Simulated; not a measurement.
The program was given this input:
Input:
```yaml
crystal:
  periodic: [false, false, false]
  atoms:
    - {symbol: B, position_ang: [-0.00000000, -0.00000000, -0.19417233]}
    - {symbol: H, position_ang: [0.00000000, 0.00000000, 0.97086163]}
basis:
  gaussian:
    orbitals: STO-3G
magnetization: {spin_polarized: false}
correlation: {method: ccsd_t, electrons: all}
```

Task: Give the number of basis functions at the level CCSD(T)/STO-3G.

Result: 6

Task: Predict the T1 diagnostic from CCSD(T)/STO-3G.

Result: 0.008

Task: Estimate the coupled-cluster correlation energy (without the perturbative part) that CCSD(T)/STO-3G returns for this input.

Result: -0.0549 Eh
